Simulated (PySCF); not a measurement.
What settings do to a single point of Hg(BH4)2

The sound run of Hg(BH4)2 (singlet) uses PySCF 2.14.0, RKS BP86, Hg def2-SVP with ECP60, B def2-SVP, H def2-SVP; non-relativistic Hamiltonian with scalar-relativistic core potentials where named; density fitting; no spin-orbit coupling, grid (50, 194), threshold 1e-8 Eh and 55 cycles, at the relaxed geometry:

```xyz
11

Hg    0.0000    0.0000    0.0000
B     0.0082    0.2617    2.3203
H     0.1109   -0.5692    3.2234
H     1.0022    0.9726    2.2282
H    -1.1042    0.7726    2.2711
H     0.0994   -0.8785    1.6073
B    -0.0082   -0.2617   -2.3203
H    -0.1109    0.5692   -3.2234
H     1.1042   -0.7726   -2.2711
H    -1.0022   -0.9726   -2.2282
H    -0.0994    0.8785   -1.6073
```

There Hg1 has a Mulliken charge of 0.35 e and the dipole about the centre of mass is 0.00 D. Each run below changes one thing and starts from free metal ions and neutral atoms unless it says otherwise; with 55 cycles, smearing, a level shift and second-order steps follow where DIIS fails, and their cycles count. Energy shifts count from the sound run.

```tsv
change	outcome	cycles	energy shift (eV)	largest force component (eV/Å)	charge on Hg1 (e)	dipole about the centre of mass (D)
H8 put 0.5 Å from Hg1, limit 75 cycles	converged	11	145.57	821.76	0.78	0.41
threshold 0.0001	converged	7	0.0000	0.01	0.34	0.00
```

(1) One further run converged with energy shift (eV) 4.69, largest force component (eV/Å) 1.36, charge on Hg1 (e) 0.22, dipole about the centre of mass (D) 0.00. Which change was it?
A. start from a density of up to 30 smeared cycles (not counted)
B. grid (10, 14)
C. all coordinates × 1.12

(2) And the other changes listed?

Unsound on purpose, so not properties of the compound: H8 put 0.5 Å from Hg1, limit 75 cycles; grid (10, 14).

Forces carry noise of the integration grid, about 0.01 to 0.03 eV/Å.

A frequency check found unstable modes (1, the lowest at -6 cm⁻¹), so the relaxed geometry is a saddle point, or these are noise.

Results:

(1) B.

(2) 
```csv
change,outcome,cycles,energy shift (eV),largest force component (eV/Å),charge on Hg1 (e),dipole about the centre of mass (D)
all coordinates × 1.12,converged,11,1.80,2.06,0.28,0.00
start from a density of up to 30 smeared cycles (not counted),converged,6,0.0000,0.01,0.35,0.00
```

Cost: 7 timed runs behind this (inputs of 11 atoms) needed 4.2 s to 2 min of wall time each (median 8.5 s), on 2 threads of Intel Xeon Platinum 8259CL (Skylake/Cascade Lake). The hosts were shared with other jobs.
